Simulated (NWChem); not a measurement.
Molecule: C₅H₅In, singlet; SMILES of its parts [In+].c1cc[cH-]c1

```xyz
11

In     0.0000     0.0000     0.9725
C     -1.0635     0.5709    -1.3868
C     -0.8716    -0.8350    -1.3868
C      0.5248    -1.0869    -1.3868
C      1.1959     0.1632    -1.3868
C      0.2143     1.1878    -1.3868
H     -2.0236     1.0863    -1.4202
H     -1.6585    -1.5889    -1.4202
H      0.9986    -2.0683    -1.4202
H      2.2757     0.3106    -1.4202
H      0.4079     2.2603    -1.4202
```
Atoms are numbered in this order, from 1.

Results from NWChem. Low-valent species are run as closed-shell singlets; no triplet was tried in these runs. Structure relaxed at the PBE0/def2-SVP level. Not confirmed as a minimum by frequencies. def2 effective core potentials on In; no spin-orbit coupling. B3LYP is NWChem's, with the RPA form of VWN correlation. Field at 589 nm.

For level B3LYP/def2-SVPD (core potentials):

```yaml
isotropic polarisability (bohr³): 103.5
```

**Question.** Estimate the same quantities for level B3LYP/def2-SVP (core potentials).

**Answer.** isotropic polarisability (bohr³): 93.6
